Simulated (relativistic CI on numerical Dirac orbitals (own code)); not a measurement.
Level scheme of Es9+

Computed by Dirac-Coulomb-Breit CI, KLI orbitals optimised for each configuration, model QED (radiative potential, 1s self-energy scaled to tabulated hydrogen-like ionisation energies), unscaled Slater integrals (own radial code, finite nucleus).

Configurations in the expansion (outside the closed core [Xe] 4f14 5d10): 5f⁴6s²6p⁶, 5f⁶6s²6p⁴, 5f⁶6s6p⁵, 5f²6s²6p⁶6d², 5f³6s²6p⁶6d, 5f⁵6s6p⁶, 5f³6s²6p⁶5g, 5f³6s²6p⁶7s, 5f²6s²6p⁶6d7s, 5f²6s²6p⁶7s², 5f³6s²6p⁶8s. Levels of other configurations are missing.

```tsv
No.	Configuration	Term	J	E (cm⁻¹)	%	Next component (%)	Landé g
41	5f⁶6s²6p⁴	⁵K	9	46768.9	15	15 ⁵L	1.157
42	5f⁶6s²6p⁴	⁷G	4	46827.5	13	10 ⁵G	1.131
43	5f⁶6s²6p⁴	⁷H	7	47318.0	19	14 ⁷I	1.170
44	5f⁶6s²6p⁴	⁷K	6	47521.4	15	11 ⁵K	1.118
45	5f⁶6s²6p⁴	⁵F	5	47816.3	13	13 ⁵G	1.239
46	5f⁶6s²6p⁴	⁵F	1	47963.0	24	20 ⁵D	1.137
47	5f⁶6s²6p⁴	⁷D	3	48312.5	19	15 ⁵D	1.456
48	5f⁶6s²6p⁴	⁷M	8	48965.7	13	13 ⁵M	1.113
49	5f⁶6s²6p⁴	⁷F	4	49291.3	17	14 ⁵D	1.353
50	5f⁶6s²6p⁴	⁷F	0	49947.4	57	34 ⁵D	
51	5f⁶6s²6p⁴	⁷G	3	50162.7	15	14 ⁵F	1.158
52	5f⁶6s²6p⁴	⁵I	6	50255.3	13	9 ³I	1.110
53	5f⁶6s²6p⁴	⁷M	10	50552.7	28	15 ⁵L	1.160
54	5f⁶6s²6p⁴	⁵G	5	50611.7	19	19 ⁷F	1.273
55	5f⁶6s²6p⁴	⁷K	7	50769.1	29	14 ⁷L	1.084
56	5f⁶6s²6p⁴	⁷M	12	51428.8	51	35 ⁵N	1.195
57	5f⁶6s²6p⁴	⁵G	4	51630.9	14	10 ⁵H	1.211
58	5f⁶6s²6p⁴	⁷G	2	51887.2	23	17 ⁵F	0.767
59	5f⁶6s²6p⁴	⁵I	4	52235.8	10	9 ⁷G	1.060
60	5f⁶6s²6p⁴	⁷I	3	52511.4	22	21 ⁵H	0.851
61	5f⁶6s²6p⁴	⁷M	11	52568.5	43	20 ⁵N	1.177
62	5f⁶6s²6p⁴	⁷F	0	52632.4	33	28 ⁵D	
63	5f⁶6s²6p⁴	⁵H	5	52987.9	14	13 ⁵G	1.144
64	5f⁶6s²6p⁴	⁷K	8	53224.4	25	14 ⁵L	1.100
65	5f⁶6s²6p⁴	⁷H	6	53546.3	15	12 ⁷G	1.220
66	5f⁶6s²6p⁴	⁷F	1	53973.3	26	23 ⁷G	0.766
67	5f⁶6s²6p⁴	⁷I	9	54290.3	25	17 ⁵K	1.179
68	5f⁶6s²6p⁴	⁵G	3	54505.0	16	10 ⁷F	1.089
69	5f⁶6s²6p⁴	⁵G	2	54764.4	31	25 ⁷H	0.571
70	5f⁶6s²6p⁴	⁷F	6	54838.5	11	10 ³K	1.128
71	5f⁴6s²6p⁶	⁵I	4	55028.7	21	9 5f⁶6s²6p⁴ ⁵I	0.959
72	5f⁶6s²6p⁴	⁷F	2	55279.1	26	16 ⁵F	1.264
73	5f⁶6s²6p⁴	⁵I	5	55439.4	14	10 ⁵H	1.159
74	5f⁶6s²6p⁴	⁷H	3	55537.2	21	19 ⁵G	0.838
75	5f⁶6s²6p⁴	⁵L	9	56257.6	23	20 ⁷K	1.137
76	5f⁶6s²6p⁴	⁷F	1	56291.1	24	16 ⁵D	1.321
77	5f⁶6s²6p⁴	⁷D	4	56794.0	14	12 ⁷F	1.290
78	5f⁶6s²6p⁴	⁷F	3	56882.2	19	15 ⁷G	1.295
79	5f⁶6s²6p⁴	⁷G	7	56946.7	20	18 ⁵H	1.241
80	5f⁶6s²6p⁴	⁷I	5	57280.1	15	8 ⁵H	1.072
81	5f⁶6s²6p⁴	⁷D	2	57378.8	15	13 ⁵P	1.512
82	5f⁶6s²6p⁴	⁷F	4	57801.5	11	9 ⁵F	1.160
83	5f⁶6s²6p⁴	⁷H	7	57847.9	18	14 ⁵I	1.149
84	5f⁶6s²6p⁴	⁵I	8	57890.6	21	15 ⁷I	1.216
85	5f⁶6s²6p⁴	⁵L	10	58077.9	29	18 ⁷K	1.154
86	5f⁶6s²6p⁴	⁷H	6	58289.5	13	13 ⁷I	1.154
87	5f⁶6s²6p⁴	⁷I	4	58557.1	16	15 ⁵H	1.033
88	5f⁶6s²6p⁴	⁵F	3	58954.0	14	12 ⁷G	1.316
89	5f⁶6s²6p⁴	⁵H	7	59279.7	20	16 ⁵I	1.184
90	5f⁶6s²6p⁴	⁵G	5	59433.9	15	12 ⁷G	1.162
91	5f⁶6s²6p⁴	⁵I	6	59456.3	14	12 ⁵H	1.115
92	5f⁶6s²6p⁴	⁷F	2	59470.5	21	14 ⁵F	1.186
93	5f⁶6s²6p⁴	⁷F	4	59589.2	20	13 ⁵G	1.258
94	5f⁶6s²6p⁴	⁷D	1	59639.0	23	15 ⁷F	1.334
95	5f⁶6s²6p⁴	⁵H	6	59857.4	15	13 ⁵L	1.075
96	5f⁶6s²6p⁴	⁵I	8	59973.9	14	12 ⁷H	1.108
97	5f⁶6s²6p⁴	⁵G	4	60069.8	14	13 ⁵F	1.218
98	5f⁶6s²6p⁴	⁷F	1	60257.1	23	21 ⁵D	0.965
99	5f⁶6s²6p⁴	⁵I	5	60702.1	14	11 ⁷I	1.142
100	5f⁶6s²6p⁴	⁷K	10	60889.2	27	27 ⁵L	1.194
101	5f⁶6s²6p⁴	⁷F	5	60944.1	22	21 ⁷D	1.383
102	5f⁶6s²6p⁴	⁵G	3	61232.0	18	15 ⁷F	1.113
103	5f⁶6s²6p⁴	⁵I	7	61408.6	18	12 ⁵K	1.127
104	5f⁶6s²6p⁴	⁵G	2	61459.7	19	11 ³F	1.014
105	5f⁶6s²6p⁴	⁵I	6	61738.3	15	12 ⁵G	1.172
106	5f⁶6s²6p⁴	⁵M	11	62037.4	31	21 ³N	1.112
107	5f⁶6s²6p⁴	⁵H	6	62129.2	16	12 ⁵G	1.147
108	5f⁶6s²6p⁴	⁵L	7	62154.2	14	12 ⁵I	1.108
109	5f⁶6s²6p⁴	⁷H	5	62156.1	21	18 ⁵H	1.151
110	5f⁶6s²6p⁴	⁵G	4	62187.8	12	10 ⁷G	1.164
```

Energies count from the lowest computed level.

The mean weight of the leading LS term, summed over parents, in these 70 levels is 20 %, and that of the leading jj configuration (from the same eigenvectors) 47 %, so jj coupling describes them better and the LS labels are nominal.

At this charge energies of transitions that change n are usually good to better than 1 %, and those within a shell (Δn = 0) to a few per cent. Terms inside the open d or f shell come out 10 to 20 % too wide with unscaled integrals. Levels and lines within the n = 5 or 6 shells can be off by up to 10 % or somewhat more, and those that change n by about 2 %, since core polarisation is missing. The computed lowest level isn't the tabulated ground level, which NIST ASD gives as 5f4 5I4.

LS names give the leading component of a level, which can be under half, so a name can repeat, a term be missing and a line seem to break the LS rules.

The run behind this needed 20 s (wall time) on one thread (processor not recorded).
